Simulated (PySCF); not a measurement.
**Spectroscopy problems**

- PBE0-D3(BJ)/def2-SVP structure
- J couplings at B3LYP/pcJ-1
- NMR shieldings at PBE0/pcSseg-1/GIAO
- code: PySCF 2.14.0 with density-fitted response routines
- averaged over atoms made equivalent by symmetry, fast rotation or ring inversion, single conformer, no solvent, non-relativistic Hamiltonian

Scale: 1H, 13C against TMS (reference shieldings calculated alike). Multiplet labels drop J under 1 Hz and among equivalent protons, and merge close values. Unscaled 3J(H,H) run several per cent high. Where no couplings were computed, multiplicities follow the n + 1 count of equivalent neighbours, and m marks all less simple cases (inequivalent or close neighbours, rings, F or P nearby). Shifts are as computed. Against solution values, carbons near 30 ppm lie about +2 ppm off and those near 130 ppm about +5 ppm. Of 1211 compounds with measured shifts, 218 miss one by over three times the rms of a fit or turn the order of signals round; such compounds aren't used in these exercises.

Q: C9H16. 1H NMR (400 MHz, computed): δ 1.64 (m, 2H), 1.49 (m, 4H), 1.43 (m, 2H), 1.25 (m, 2H), 1.23 (m, 2H), 1.15 (m, 4H). 13C{1H} NMR (computed): δ 32.1 (CH2), 29.5 (CH2), 27.1 (CH), 19.2 (CH2). Give a structure.

A: `C1C[C@H]2CCC[C@@H](C1)C2`. The formula gives 2 degrees of unsaturation (2 rings in the answer). 4 carbon signals for 9 carbons: some carbons are equivalent by symmetry or fast rotation. Carbon types of the structure: 2 × CH, 7 × CH2, which accounts for all hydrogens. δC 32.1, 29.5, 19.2: sp3 CH2 in a ring; aliphatic region, no heteroatom directly attached. δC 27.1: sp3 CH in a ring; aliphatic region, no heteroatom directly attached. δH 1.64: hydrogen on an sp3 CH in a ring; far from electronegative atoms and π systems. δH 1.49, 1.43, 1.25, 1.23, 1.15: hydrogen on an sp3 CH2 in a ring; far from electronegative atoms and π systems.

This is the structure that produced the data.

Q: C3H4N2. 1H NMR (500 MHz, computed): δ 7.54 (m, 1H), 7.40 (m, 1H), 4.02 (dd, J = 2.5, 1.6 Hz, 2H). 13C{1H} NMR (computed): δ 164.5 (CH2), 120.3 (C), 52.6 (CH2). What is it?

A: SMILES C=NCC#N. The formula gives 3 degrees of unsaturation (no ring in the answer). 3 carbon signals for 3 carbons: no two carbons are equivalent. Carbon types of the structure: 1 × C, 2 × CH2, which accounts for all hydrogens. δC 164.5: C=N carbon. δC 120.3: nitrile carbon; typical of a nitrile. δC 52.6: sp3 CH2 bonded to N, α to a nitrile; the inductive effect lowers its shielding. δH 4.02: hydrogen on an sp3 CH2 bonded to N, α to a nitrile; its carbon carries N, an electronegative neighbour.

The data come from this structure; uniqueness wasn't tested.

Wall-clock times: B3LYP/pcJ-1 indirect spin-spin coupling (9 atoms), 23 s; PBE0/pcSseg-1 NMR shielding (2 runs, 9 to 25 atoms), 5.8 to 51 s each. They ran on one thread (processor not recorded). Each time covers all that its run computed.
